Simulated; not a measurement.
**Redistribution: C3H7I + C2H4F2O → C2H4FI + C3H7FO**

Gas-phase species: C3H7I (2-iodopropane) `CC(C)I`, singlet; C2H4F2O `COC(F)F`, singlet; C2H4FI `CC(F)I`, singlet; C3H7FO `COC(C)F`, singlet. The partners trade CH3 for F; both sit on C, so the bond types are kept.

Shapes, held fixed at every level: PBE0-D4/def2-TZVP. Flexible molecules stand in one conformer, not always the lowest. Programs: an electronic-structure code. The zero-point and thermal change to 298 K, harmonic and unscaled (PBE0-D4/def2-TZVP), is -1.1 kJ/mol.

**Question.** Estimate ΔH(298 K) of this reaction.

**Answer.** The highest level, CCSD(T)/def2-TZVPP, gives ΔH(298 K) = +37.1 kJ/mol; the levels span +29.1 to +50.2. The column of differences is taken from that level and isn't an error. No measured value is set beside it here. For atoms past krypton def2 sets carry core potentials with scalar relativity. Outer-core shells of I are correlated, in sets that cover them unevenly.

```tsv
level	kind	ΔH(298 K) (kJ/mol)	less CCSD(T)/def2-TZVPP
r2SCAN-D4/def2-TZVPP	meta-GGA	+29.1	-8.0
BHLYP-D4/def2-TZVPP	global hybrid	+32.5	-4.6
r2SCAN0-D4/def2-TZVPP	global hybrid	+34.3	-2.8
wB97M-V/def2-TZVPP	range-separated hybrid	+30.9	-6.2
MP2/def2-SVP	perturbation theory	+50.2	+13.1
CCSD/def2-SVP	coupled cluster or CI	+44.2	+7.1
CCSD(T)/def2-TZVPP	coupled cluster or CI	+37.1	0.0
```

Timing: 28 timed runs behind this (inputs of 8 to 12 atoms) took 2.5 s to 3.8 min of wall time each (median 6.8 s), on 2 to 4 threads of AMD EPYC 7R13 or Arm Neoverse V2 (where recorded), plus one NVIDIA H100 GPU for 2 of the runs. Some hosts and some GPUs were shared with other jobs. The program was a development build.
